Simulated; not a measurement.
All-electron atom: Bk in [Rn] 5f10 7p1 (not the ground configuration). All-electron calculation, Dirac Kohn-Sham, PBE, spin-unpolarised, spherical densities, finite nucleus; open shells are shared between the two j in proportion to 2j + 1; Fermi nuclear charge, rms radius 5.82 fm (estimated from 0.836 A^(1/3) + 0.57 fm). Program: a radial shooting solver on a logarithmic mesh with Libxc functionals.

Spin-orbit splittings of the eigenvalues, e(l+1/2) - e(l-1/2), with zeta = 2 splitting/(2l+1) and mean radii in bohr:

shell  occ.  splitting (eV)  zeta (eV)  <r> j=l-1/2  <r> j=l+1/2
2p        6            4996       3331      0.04177      0.05270
3p        6            1167      778.1       0.1271       0.1467
3d       10           229.4      91.74       0.1260       0.1317
4p        6           312.3      208.2       0.2909       0.3287
4d       10           56.34      22.54       0.3234       0.3344
4f       14               ?          ?       0.3190       0.3243
5p        6           78.46      52.31       0.6221       0.7025
5d       10           11.66      4.663       0.7751       0.8033
5f       10           1.356     0.3874        1.299        1.413
6p        6           11.59      7.729        1.511        1.802
7p        1          0.4406     0.2937        5.908        6.958

Estimate the 4f splitting.

Answer. 15.33 eV (zeta = 4.380 eV).

Time and hardware: the calculation behind this took 1.1 s of wall time on one thread (processor not recorded).
